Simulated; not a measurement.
Species: C₂H₆S₂, SMILES `CCSS` (C–C–S–S torsion -69°, C–S–S–H torsion 89°) (charge 0, multiplicity 1).

Task: Give a relaxed geometry from B3LYP-D3(BJ)/def2-TZVP.

Result: One answer among several that fit: the end point of this relaxation, one of several conformers (outside a Z-matrix the atoms follow the SMILES, hydrogens last).
Z-matrix (Å, degrees):
```
C
H 1 1.0898
H 1 1.0936 2 107.74
C 1 1.5177 2 111.75 3 -122.62
H 4 1.0907 1 111.09 2 178.96
H 4 1.0908 5 108.39 1 -121.82
H 4 1.0926 5 108.44 6 -116.73
S 1 1.8297 2 108.08 3 110.68
S 8 2.0621 1 103.20 2 56.51
H 9 1.3488 8 99.51 1 88.98
```
